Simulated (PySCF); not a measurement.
# What settings do to a single point of [Pb2H5]−

The sound run of [Pb2H5]− (singlet) uses PySCF 2.14.0, RKS B3LYP, Pb def2-SVP with ECP60, H def2-SVP; non-relativistic Hamiltonian with scalar-relativistic core potentials where named; density fitting; no spin-orbit coupling, grid (50, 194), threshold 1e-8 Eh and 55 cycles, at the relaxed geometry:

```xyz
7

Pb    0.3847    0.3290    1.9641
Pb   -0.4598   -0.2138   -1.9332
H     1.2800   -0.8799   -2.2527
H     0.0078    0.0691    0.0055
H     0.1140   -1.5163    2.2658
H    -1.4491    0.6684    2.2723
H     0.1224    1.5435   -2.3219
```

There Pb1 has a Mulliken charge of 0.00 e and the dipole about the centre of mass is 0.35 D. Each run below changes one thing and starts from free metal ions and neutral atoms unless it says otherwise; with 55 cycles, smearing, a level shift and second-order steps follow where DIIS fails, and their cycles count. Energy shifts count from the sound run.

| change | outcome | cycles | energy shift (eV) | largest force component (eV/Å) | charge on Pb1 (e) | dipole about the centre of mass (D) |
| --- | --- | --- | --- | --- | --- | --- |
| threshold 1e-05 | converged | 7 | 0.0000 | 0.01 | 0.00 | 0.35 |

Problem. One further run converged with energy shift (eV) 9.50, largest force component (eV/Å) 40.26, charge on Pb1 (e) 0.13, dipole about the centre of mass (D) 4.46. Which change was it?
A. grid (40, 110)
B. H4 put 1.1 Å from Pb1, limit 81 cycles
C. start from the bare core Hamiltonian, limit 90 cycles

Solution. B.

Problem. And the other changes listed?

Solution. 
```tsv
change	outcome	cycles	energy shift (eV)	largest force component (eV/Å)	charge on Pb1 (e)	dipole about the centre of mass (D)
grid (40, 110)	converged	9	0.0011	0.01	0.00	0.35
start from the bare core Hamiltonian, limit 90 cycles	converged	12	0.0000	0.01	0.00	0.35
```

Unsound on purpose, so not properties of the compound: H4 put 1.1 Å from Pb1, limit 81 cycles.

Forces carry noise of the integration grid, about 0.01 to 0.03 eV/Å.

Time and hardware: 6 timed runs behind this (inputs of 7 atoms) took 1.6 to 58 s of wall time each (median 2.1 s), on 2 threads of Arm Neoverse V2. The hosts were shared, so the times are rough.
